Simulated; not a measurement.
Geometry (Å), basis def2-TZVPD:
```xyz
2

B      0.00000     0.00000    -0.21005
H      0.00000     0.00000     1.05027
```

Output of a run of the program:

```
WARN dft: RAYON_NUM_THREADS=1 ignored (pool sized by the plan → 1); use --threads N
Functional definition: wB97X
integrals: 0.01 GiB planned
216 factors; their error is unknown
integrals: 0.04 GiB planned
97 factors; integrals over basis functions are off by at most 3.3e-5 eV
mean field: 0.11 GiB planned
mean field evaluation 1: about -687.2965 eV, gradient 7.5e0 eV
mean field evaluation 2: about -687.9701 eV, gradient 3.2e0 eV
mean field evaluation 4: about -688.0891 eV, gradient 2.7e-1 eV
mean field evaluation 8: about -688.0894 eV, gradient 7.9e-2 eV
mean field evaluation 16: about -688.0895 eV, gradient 6.7e-5 eV
mean field -688.08949051 eV, -25.2868223724 hartree, gradient 1.6e-5 eV, S^2 0.757032; 1 other end points of the search recorded, 0 dependent functions left out
reference -688.08946187 eV, -25.2868213198 hartree; 4, 3 occupied and 42, 43 virtual orbitals, 216 factors
Total energy: -688.08946187 eV, -25.2868213198 hartree
```

### Question
Write an input that produces this run.

### Answer
Several could match; the one computed here: 
Input:
```yaml
crystal:
  periodic: [false, false, false]
  atoms:
    - {symbol: B, position_ang: [-0.00000000, -0.00000000, -0.21005323]}
    - {symbol: H, position_ang: [0.00000000, 0.00000000, 1.05026616]}
basis:
  gaussian:
    orbitals: def2-TZVPD
hamiltonian:
  xc: {name: wB97X}
total_charge: -1
magnetization: {spin_polarized: true, initial_magnetization: 1}
```
